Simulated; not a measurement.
Species: Rn XLVIII. Configuration: [Kr] 4d3. All-electron calculation, non-relativistic Kohn-Sham, LDA (Slater exchange, Perdew-Wang correlation), spin-unpolarised, spherical densities, point nucleus; relativity is left out, which matters for an element this heavy. Program: a radial shooting solver on a logarithmic mesh with Libxc functionals.

Radial electron density D(r) = 4 pi r^2 rho(r):

r (bohr)   D(r) (e/bohr)
0.0008561          3.640
0.001106           5.818
0.001429           9.185
0.001845           14.27
0.002384           21.70
0.003079           32.14
0.003977           45.99
0.005138           62.96
0.006637           81.49
0.008573           98.37
0.01107            109.2
0.01431            111.1
0.01848            106.0
0.02387            103.5
0.03083            115.1
0.03983            139.6
0.05145            156.0
0.06646            145.7
0.08585            126.9
0.1109             133.3
0.1433             140.6
0.1851             101.3
0.239              55.40
0.3088             49.63
0.3989             38.74
0.5152             12.83
0.6656             1.444
0.8597           0.04415
1.111          0.0002691

D(r) has 4 maxima, at r = 0.0132, 0.0531, 0.134, 0.316 bohr, and minima at 0.0226, 0.0923, 0.281 bohr, inside which lie 1.92, 11.41, 29.64 electrons.

Run time: the run behind this took 0.08 s on one thread (processor not recorded).
